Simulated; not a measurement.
Pa III, 89 electrons, occupied as [Rn] 5f2 6d1. All-electron calculation, scalar-relativistic Kohn-Sham, r2SCAN, spin-unpolarised, spherical densities, finite nucleus; meta-GGA in the generalised Kohn-Sham scheme; Fermi nuclear charge, rms radius 5.6995 fm; hard spherical wall at 7 bohr. Program: a radial shooting solver on a logarithmic mesh with Libxc functionals.

Unscreened Slater integrals over Kohn-Sham orbitals (eV). Empty in this configuration: 7s.

| integral | value |
|---|---|
| F0(6d,6d) | 8.9730 |
| F2(6d,6d) | 4.8061 |
| F4(6d,6d) | 3.2164 |
| F0(6d,5f) | 10.726 |
| F2(6d,5f) | 3.9871 |
| F4(6d,5f) | 2.2520 |
| G1(6d,5f) | 2.8426 |
| G3(6d,5f) | 2.0392 |
| G5(6d,5f) | 1.5114 |
| F0(6d,6p) | 10.392 |
| F2(6d,6p) | 4.9427 |
| G1(6d,6p) | 5.3189 |
| G3(6d,6p) | 3.3489 |
| F0(6d,6s) | 10.829 |
| G2(6d,6s) | 2.6327 |
| F0(6d,7s) | 7.7175 |
| G2(6d,7s) | 2.8622 |
| F0(5f,5f) | 16.211 |
| F2(5f,5f) | 7.8613 |
| F4(5f,5f) | 5.0500 |
| F6(5f,5f) | 3.6759 |
| F0(5f,6p) | 14.244 |
| F2(5f,6p) | 6.6911 |
| G2(5f,6p) | 5.0142 |
| G4(5f,6p) | 3.6014 |
| F0(5f,6s) | 16.042 |
| G3(5f,6s) | 5.4385 |
| F0(5f,7s) | 8.6274 |
| G3(5f,7s) | 0.80472 |
| F0(6p,6p) | 13.238 |
| F2(6p,6p) | 7.2537 |
| F0(6p,6s) | 14.400 |
| G1(6p,6s) | 9.0580 |
| F0(6p,7s) | 8.4138 |
| G1(6p,7s) | 0.93103 |
| F0(6s,6s) | 16.101 |
| F0(6s,7s) | 8.6458 |
| G0(6s,7s) | 0.42988 |
| F0(7s,7s) | 7.0433 |

Derived for the open shells (J is the average intra-shell exchange parameter used in DFT+U). 5f: F4/F2 = 0.642, F6/F2 = 0.468, J = (286 F2 + 195 F4 + 250 F6)/6435 = 0.6452 eV. 6d: Racah B = F2/49 - 5 F4/441 = 0.06162 eV, C = 35 F4/441 = 0.2553 eV, C/B = 4.14, F4/F2 = 0.669, J = (F2 + F4)/14 = 0.5730 eV.

Timing: the run behind this took 0.16 s on one thread (processor not recorded).
